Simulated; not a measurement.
Results of a calculation; reference values are marked as such.
Q: The table gives one normalised radial function P(r) = r R(r) of Db3+ in [Rn] 5f14 6d2 (r in bohr). Code: a radial shooting solver on a logarithmic mesh with Libxc functionals. Model: non-relativistic Kohn-Sham, PBE, spin-polarised, spherical densities, point nucleus; open shells are filled with parallel spins first (spin-orbit coupling, left out, can overturn this in heavy ions); relativity is left out, which matters for an element this heavy.

r,P
0.0005556,0.0000
0.000753,0.0000
0.00102,0.0000
0.001372,0.0000
0.001859,0.0000
0.00252,0.0000
0.003415,0.0000
0.004629,0.0000
0.006223,0.0000
0.008434,0.0002
0.01143,0.0005
0.01549,0.0014
0.02099,0.0042
0.02823,0.0116
0.03825,0.0308
0.05184,0.0754
0.07026,0.1668
0.09523,0.3231
0.128,0.5186
0.1735,0.6606
0.2352,0.5592
0.3187,0.0894
0.4319,-0.6041
0.5854,-1.1204
0.787,-1.1686
1.067,-0.8525
1.446,-0.4594
1.959,-0.1808
2.655,-0.0492
3.57,-0.0086
4.838,-0.0007
6.557,0.0000

Which n and l does it have? It may be an empty orbital.

A: n = 5, l = 3: the number of nodes gives n - l - 1 = 1, the rise at small r (about r^(l+1)) gives l, and the extent must fit the shell. The curve is that of 5f down; the table hardly tells the two spins apart. 5f down: eigenvalue -62.389 eV, 1 radial node at r = 0.332 bohr, <r> = 0.843 bohr, 90 % of the charge inside 1.29 bohr.

Time and hardware: the calculation behind this took 0.38 s on one thread (processor not recorded).
